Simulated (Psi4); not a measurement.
F3Ga, charge +1, doublet, geometry from GFN2-xTB (such geometries of metal compounds can be far from the true shape) (a state made from the parent by changing its charge; the spin is typed, not shown lowest).

Here is a job for Psi4.
```
memory 2 GB

molecule mol {
1 2
Ga   -0.000030   -0.011980    0.005142
F    -1.554950   -0.934156    0.039011
F     0.004128    1.653790   -0.709779
F     1.550925   -0.678370    0.653059
}

set {
  basis sto-3g
  reference uks
}

energy('blyp')
print_variables()
```

### Question
What does this run give for the nuclear repulsion energy, total energy, number of basis functions, <S^2>?

### Answer

```
Property                          Result
-------------------------  -------------
nuclear repulsion energy     285.7904 Eh
total energy               -2197.0605 Eh
number of basis functions             33
<S^2>                              0.752
```

These values belong to the state on which the SCF converged, which isn't shown to be the lowest.
